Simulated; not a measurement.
Nudged elastic band run: BCl2H3S

Input file:

```yaml
crystal:
  periodic: [false, false, false]
  atoms:
    - { symbol: B, position_ang: [-0.050674, -0.073039, 0.098198] }
    - { symbol: Cl, position_ang: [-0.564576, 0.557392, 1.721221] }
    - { symbol: H, position_ang: [1.132642, 0.034936, -0.15791] }
    - { symbol: Cl, position_ang: [-1.193803, 0.230925, -1.281717] }
    - { symbol: S, position_ang: [-0.163853, -2.225142, 0.246482] }
    - { symbol: H, position_ang: [-1.428676, -2.284149, 0.755624] }
    - { symbol: H, position_ang: [0.39474, -2.400921, 1.480803] }
basis:
  gaussian: { orbitals: def2-SVP }
hamiltonian:
  xc: pbe
  dispersion: d4
neb:
  order_check: false
  images: 9
  f_tol: 0.05
  max_iterations: 60
  final_atoms:
    - { symbol: B, position_ang: [0.053096, -0.63296782, -0.54754134] }
    - { symbol: Cl, position_ang: [-0.21011391, 0.11984411, 2.8942562] }
    - { symbol: H, position_ang: [1.1490427, -0.12438888, -0.57532933] }
    - { symbol: Cl, position_ang: [-1.34353953, 0.23296987, -1.15040203] }
    - { symbol: S, position_ang: [-0.03555947, -2.31434818, 0.10118851] }
    - { symbol: H, position_ang: [-1.38555738, -2.48457749, -0.01876887] }
    - { symbol: H, position_ang: [-0.10156842, -0.95652962, 2.15929786] }
  initial_path:
    images:
      - { positions_ang: [[-0.050674, -0.073039, 0.098198], [-0.564576, 0.557392, 1.721221], [1.132642, 0.034936, -0.15791], [-1.193803, 0.230925, -1.281717], [-0.163853, -2.225142, 0.246482], [-1.428676, -2.284149, 0.755624], [0.39474, -2.400921, 1.480803]] }
      - { positions_ang: [[-0.01959597, -0.06788147, 0.07522955], [-0.45316851, 0.45485179, 1.81469423], [1.13795756, -0.00606507, -0.23715439], [-1.24486734, 0.19820894, -1.23187951], [-0.21296001, -2.1881118, 0.34365804], [-1.34041901, -2.38563443, 0.5449489], [0.25885327, -2.16536595, 1.55320418]] }
      - { positions_ang: [[0.01148207, -0.06272395, 0.05226111], [-0.34176101, 0.35231158, 1.90816746], [1.14327312, -0.04706615, -0.31639879], [-1.29593168, 0.16549287, -1.18204202], [-0.26206702, -2.15108161, 0.44083408], [-1.25216202, -2.48711986, 0.3342738], [0.12296653, -1.9298109, 1.62560535]] }
      - { positions_ang: [[0.0425601, -0.05756642, 0.02929266], [-0.23035352, 0.24977137, 2.0016407], [1.14858868, -0.08806722, -0.39564318], [-1.34699602, 0.13277681, -1.13220452], [-0.31117403, -2.11405141, 0.53801012], [-1.16390503, -2.58860528, 0.1235987], [-0.0129202, -1.69425584, 1.69800653]] }
      - { positions_ang: [[0.07363814, -0.0524089, 0.00632421], [-0.11894602, 0.14723116, 2.09511393], [1.15390425, -0.12906829, -0.47488758], [-1.39806035, 0.10006075, -1.08236703], [-0.36028104, -2.07702122, 0.63518616], [-1.07564804, -2.69009071, -0.0870764], [-0.14880693, -1.45870079, 1.77040771]] }
      - { positions_ang: [[0.10471617, -0.04725137, -0.01664423], [-0.00753853, 0.04469095, 2.18858716], [1.15921981, -0.17006937, -0.55413197], [-1.44912469, 0.06734469, -1.03252954], [-0.40938805, -2.03999102, 0.7323622], [-0.98739105, -2.79157614, -0.2977515], [-0.28469366, -1.22314574, 1.84280888]] }
      - { positions_ang: [[0.09439214, -0.16439466, -0.12282365], [-0.0480536, 0.05972158, 2.32972097], [1.15718438, -0.16093327, -0.55837144], [-1.42800766, 0.10046972, -1.05610404], [-0.33462233, -2.09486245, 0.60612746], [-1.06702431, -2.73017641, -0.24195497], [-0.24806862, -1.16982252, 1.90610668]] }
      - { positions_ang: [[0.0840681, -0.28153795, -0.22900308], [-0.08856868, 0.07475222, 2.47085478], [1.15514896, -0.15179717, -0.56261092], [-1.40689063, 0.13359476, -1.07967853], [-0.25985661, -2.14973388, 0.47989272], [-1.14665758, -2.66877668, -0.18615845], [-0.21144357, -1.11649929, 1.96940447]] }
      - { positions_ang: [[0.07374407, -0.39868124, -0.3351825], [-0.12908375, 0.08978285, 2.61198858], [1.15311354, -0.14266107, -0.56685039], [-1.38577359, 0.1667198, -1.10325303], [-0.1850909, -2.20460532, 0.35365798], [-1.22629085, -2.60737695, -0.13036192], [-0.17481852, -1.06317607, 2.03270227]] }
      - { positions_ang: [[0.06342003, -0.51582453, -0.44136192], [-0.16959883, 0.10481348, 2.75312239], [1.15107812, -0.13352498, -0.57108986], [-1.36465656, 0.19984484, -1.12682753], [-0.11032518, -2.25947675, 0.22742325], [-1.30592411, -2.54597722, -0.07456539], [-0.13819347, -1.00985285, 2.09600007]] }
      - { positions_ang: [[0.053096, -0.63296782, -0.54754134], [-0.21011391, 0.11984411, 2.8942562], [1.1490427, -0.12438888, -0.57532933], [-1.34353953, 0.23296987, -1.15040203], [-0.03555947, -2.31434818, 0.10118851], [-1.38555738, -2.48457749, -0.01876887], [-0.10156842, -0.95652962, 2.15929786]] }
```

Launched with:

```bash
$ dft run input.yaml --threads 1 --pin off --max-ram 2048MiB --backend cpu --events-out ev --progress --plain --runs-dir out
```

Output, in part (warnings, iteration lines, the closing report on the highest movable image, with atoms numbered from 0):

```
NEB end point (image 0): max|allowed force component| = 1.437e-2 eV/Å (the criterion of neb.relax_end_points is 1.000e-2)
NEB end point (image 10): max|allowed force component| = 2.015e-2 eV/Å (the criterion of neb.relax_end_points is 1.000e-2)
NEB iter   1: max|band force component| = 1.804e1 eV/Å  barrier→ = 3.9907 eV  barrier← = 3.8171 eV  Δτ_max = 0.1980 Å  (278 SCF iters)
NEB iter   2: max|band force component| = 7.190e0 eV/Å  barrier→ = 1.8160 eV  barrier← = 1.6424 eV  Δτ_max = 0.2000 Å  (260 SCF iters)
NEB iter   3: max|band force component| = 3.772e0 eV/Å  barrier→ = 1.1927 eV  barrier← = 1.0191 eV  Δτ_max = 0.2000 Å  (255 SCF iters)
NEB iter   4: max|band force component| = 2.626e0 eV/Å  barrier→ = 0.7360 eV  barrier← = 0.5624 eV  Δτ_max = 0.1972 Å  (244 SCF iters)
NEB iter   5: max|band force component| = 1.510e0 eV/Å  barrier→ = 0.6637 eV  barrier← = 0.4900 eV  Δτ_max = 0.1383 Å  (239 SCF iters)
NEB iter   6: max|band force component| = 5.422e-1 eV/Å  barrier→ = 0.6187 eV  barrier← = 0.4451 eV  Δτ_max = 0.0597 Å  (232 SCF iters)
NEB iter   7: max|band force component| = 4.451e-1 eV/Å  barrier→ = 0.5932 eV  barrier← = 0.4195 eV  CI = image 6  Δτ_max = 0.1163 Å  (212 SCF iters)
NEB iter   8: max|band force component| = 4.492e-1 eV/Å  barrier→ = 0.6125 eV  barrier← = 0.4389 eV  CI = image 6  Δτ_max = 0.0579 Å  (224 SCF iters)
NEB iter   9: max|band force component| = 2.645e-1 eV/Å  barrier→ = 0.6090 eV  barrier← = 0.4353 eV  CI = image 6  Δτ_max = 0.0439 Å  (212 SCF iters)
NEB iter  10: max|band force component| = 9.058e-2 eV/Å  barrier→ = 0.6079 eV  barrier← = 0.4343 eV  CI = image 6  Δτ_max = 0.0303 Å  (217 SCF iters)
NEB iter  11: max|band force component| = 3.902e-2 eV/Å  barrier→ = 0.6077 eV  barrier← = 0.4340 eV  CI = image 6  Δτ_max = 0.0000 Å  (444 SCF iters)
Total energy: -36579.46683913 eV, -1344.2706118848 hartree
Atom 0 at     0.032974    -0.411460    -0.077704 Å, force    -0.026132     0.011035     0.000262 eV/Å
Atom 1 at    -0.272486     0.156653     2.017901 Å, force     0.003925     0.000316    -0.001795 eV/Å
Atom 2 at     1.154017    -0.007840    -0.277727 Å, force     0.011171    -0.002333    -0.000239 eV/Å
Atom 3 at    -1.317887     0.203808    -1.056338 Å, force     0.009523    -0.004485     0.005620 eV/Å
Atom 4 at     0.019678    -2.315993     0.318270 Å, force     0.011046    -0.003640    -0.001505 eV/Å
Atom 5 at    -1.330802    -2.477661     0.207871 Å, force    -0.006495    -0.003531    -0.000457 eV/Å
Atom 6 at    -0.159694    -1.307506     1.730430 Å, force    -0.003039     0.002639    -0.001887 eV/Å
Dipole moment:    -0.094406    -0.324950     0.141113 e Å
```

The forces met the threshold. A vibrational analysis at the climbing image gives one clearly imaginary mode, 480i cm⁻¹: a first-order saddle point. The orbitals stay closed-shell, which can raise the energy where a bond breaks towards radicals; this wasn't checked here.

Final band (atoms are numbered from 1 in the order of the input):

```
image  path coordinate (Å)  energy (eV)  B1–Cl2 (Å)  S5–H7 (Å)  Cl2–H7 (Å)
    0                 0.00         0.00        1.82       1.37        3.12
    1                 0.35         0.01        1.81       1.37        3.02
    2                 0.69         0.02        1.81       1.36        2.92
    3                 1.04         0.05        1.82       1.36        2.65
    4                 1.38         0.15        1.86       1.38        2.22
    5                 1.73         0.40        1.97       1.47        1.82
    6                 2.07         0.61        2.19       1.74        1.50
    7                 2.41         0.46        2.53       2.01        1.36
    8                 2.74         0.27        2.89       2.22        1.32
    9                 3.07         0.19        3.23       2.39        1.31
   10                 3.40         0.17        3.53       2.47        1.31
```

Run time: 3.3 min on 1 thread of Arm Neoverse V2, with other jobs on the host, peak memory 0.13 GiB.
